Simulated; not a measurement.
Neutral darmstadtium inside a hard spherical wall (all orbitals vanish at R), configuration held at [Rn] 5f14 6d9 7s1 and not refilled when levels cross. Calculated with a radial shooting solver on a logarithmic mesh with Libxc functionals: scalar-relativistic Kohn-Sham, r2SCAN, spin-polarised, spherical densities, finite nucleus; open shells are filled with parallel spins first (spin-orbit coupling, left out, can overturn this in heavy ions); meta-GGA in the generalised Kohn-Sham scheme; Fermi nuclear charge, rms radius 6.05 fm (estimated from 0.836 A^(1/3) + 0.57 fm). Eigenvalues in eV for spin up, with the zero of energy where the potential of the charges vanishes at infinity; a dash marks a level that is unbound or too diffuse for the functional's potential to be trusted. A positive occupied level is held by the wall or, in an anion where self-interaction has pushed it up, behind a barrier. The pressure on the wall is -dE/dV.

R (bohr)  E (hartree)  kinetic (hartree)    e(5f)    e(6p)   e(7s)   e(6d)  e(7p, empty)  e(7d, empty)  pressure (GPa)
free      -44680.0488          58219.660  -56.531  -54.160  -8.886  -6.371             -             -               0
20        -44680.0488          58219.660  -56.531  -54.160  -8.886  -6.371             -             -        < 0.0001
15        -44680.0488          58219.660  -56.531  -54.160  -8.886  -6.371        -0.668             -        < 0.0001
10        -44680.0487          58219.660  -56.525  -54.154  -8.882  -6.365        -0.543         3.612         0.00190
8         -44680.0478          58219.670  -56.463  -54.094  -8.837  -6.313        -0.211         5.751          0.0521
6         -44680.0303          58219.810  -55.845  -53.501  -8.356  -5.798         1.359        11.409            1.78
5         -44679.9650          58220.239  -54.428  -52.173  -7.123  -4.628         4.167        18.468            12.0
4         -44679.6415          58221.985  -50.191  -48.346  -2.751  -1.034        12.420        34.670            96.8
3.5       -44679.1070          58224.539  -45.557  -44.317   2.992   3.144        22.310        51.234             308
3         -44677.7407          58230.652  -37.369  -37.386  15.246  11.178        42.113        80.881            1120
1.5       -44597.8741          58539.654   98.150   116.80  386.68  216.96        512.70        634.99          269000

Time and hardware: 11 timed runs behind this took 0.42 to 0.61 s of wall time each (median 0.53 s), on one thread (processor not recorded).
